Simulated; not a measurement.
Question: All-electron atom: Cf V in [Rn] 5f8 (the NIST ground configuration). Calculated with a radial shooting solver on a logarithmic mesh with Libxc functionals: scalar-relativistic Kohn-Sham, exchange-only PBE, spin-polarised, spherical densities, finite nucleus; open shells are filled with parallel spins first (spin-orbit coupling, left out, can overturn this in heavy ions); Fermi nuclear charge, rms radius 5.84 fm (estimated from 0.836 A^(1/3) + 0.57 fm). Some entries of the table are withheld. Estimate them.

| orbital | occ. | eigenvalue (hartree) | r(max) (bohr) | <r^2> (bohr^2) |
|---|---|---|---|---|
| 1s down | 1 | -4980.763 | 0.007212 | 0.0002180 |
| 1s up | 1 | -4980.762 | 0.007212 | 0.0002180 |
| 2s up | 1 | -956.0011 | 0.04370 | 0.003227 |
| 2s down | 1 | -956.0002 | 0.04370 | 0.003227 |
| 2p up | 3 | -775.9418 | 0.03806 | 0.002991 |
| 2p down | 3 | -775.9409 | 0.03806 | 0.002991 |
| 3s up | 1 | -247.4653 | 0.1242 | 0.02069 |
| 3s down | 1 | -247.4333 | 0.1242 | 0.02069 |
| 3p up | 3 | -198.2014 | 0.1286 | 0.02279 |
| 3p down | 3 | -198.1675 | 0.1286 | 0.02278 |
| 3d up | 5 | -159.4672 | 0.1055 | 0.01909 |
| 3d down | 5 | -159.4405 | 0.1055 | 0.01908 |
| 4s up | 1 | -66.54316 | 0.2757 | 0.09418 |
| 4s down | 1 | -66.52268 | 0.2757 | 0.09419 |
| 4p up | 3 | -50.48603 | 0.2978 | 0.1119 |
| 4p down | 3 | -50.46899 | 0.2978 | 0.1119 |
| 4d up | 5 | -35.74245 | 0.3003 | 0.1212 |
| 4d down | 5 | -35.72321 | 0.3003 | 0.1211 |
| 4f up | 7 | -20.64810 | 0.2576 | 0.1159 |
| 4f down | 7 | -20.61714 | 0.2577 | 0.1158 |
| 5s up | 1 | -16.49200 | 0.5639 | 0.3885 |
| 5s down | 1 | -16.38851 | 0.5630 | 0.3866 |
| 5p up | 3 | -11.38355 | 0.6299 | 0.4988 |
| 5p down | 3 | -11.25031 | 0.6285 | 0.4960 |
| 5d up | 5 | -6.38799 | (1) | 0.6728 |
| 5d down | 5 | -6.23139 | (2) | 0.6699 |
| 6s up | 1 | -3.67798 | (3) | 1.787 |
| 6s down | 1 | -3.53833 | (4) | 1.825 |
| 6p up | 3 | -2.39981 | 1.399 | 2.676 |
| 6p down | 3 | -2.29973 | 1.414 | 2.772 |
| 5f up | 7 | -1.80966 | 0.8578 | 1.374 |
| 5f down | 1 | -1.65444 | 0.8560 | 1.443 |

Answer: 
(1) 5d up r(max) (bohr): 0.7036
(2) 5d down r(max) (bohr): 0.7013
(3) 6s up r(max) (bohr): 1.172
(4) 6s down r(max) (bohr): 1.178

The run behind this took 0.3 s of wall time on one thread (processor not recorded).
